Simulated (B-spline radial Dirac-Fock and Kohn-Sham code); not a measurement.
# Scattering functions of Lr⁸⁺

System: the Lr⁸⁺ ion, configuration [Rn] 5f9.

The computed values come from a radial atomic solver: Dirac-Fock orbitals of the configuration average with a finite nucleus. f₀ is the Fourier transform of the spherical electron density, S the Waller-Hartree incoherent function, and s = sin θ/λ. The electron scattering factor follows from the Mott-Bethe formula f_e = 0.023934 Å⁻¹·(Z − f₀)/s².

```
s (Å⁻¹)      f₀       S  f_e (Å)
      0  95.000   0.000        –
   0.05  94.383   0.596   82.494
    0.1  92.595   2.235   24.904
   0.15  89.807   4.558   14.033
    0.2  86.270   7.178   10.010
   0.25  82.262   9.832    7.941
    0.3  78.049  12.410    6.635
   0.35  73.847  14.896    5.696
    0.4  69.816  17.298    4.964
   0.45  66.048  19.605    4.367
    0.5  62.587  21.798    3.869
    0.6  56.571  25.823    3.087
    0.7  51.592  29.463    2.511
    0.8  47.398  32.859    2.079
    0.9  43.798  36.056    1.749
      1  40.659  39.052    1.492
    1.1  37.890  41.857    1.288
    1.2  35.417  44.481    1.123
    1.4  31.129  49.148    0.878
    1.6  27.459  52.998    0.706
    1.8  24.261  56.162    0.582
      2  21.513  58.877    0.488
    2.5  16.615  64.679    0.331
      3  13.910  69.616    0.237
    3.5  12.199  73.681    0.177
      4  10.731  76.851    0.138
      5   8.069  81.249    0.091
      6   6.230  84.228    0.064
```

f₀ starts at the number of electrons, 95, and has fallen to half at s ≈ 0.80 Å⁻¹. The sum of ⟨r²⟩ over the electrons is 33.77 bohr². For an ion f_e diverges as s goes to zero, because of the net charge.
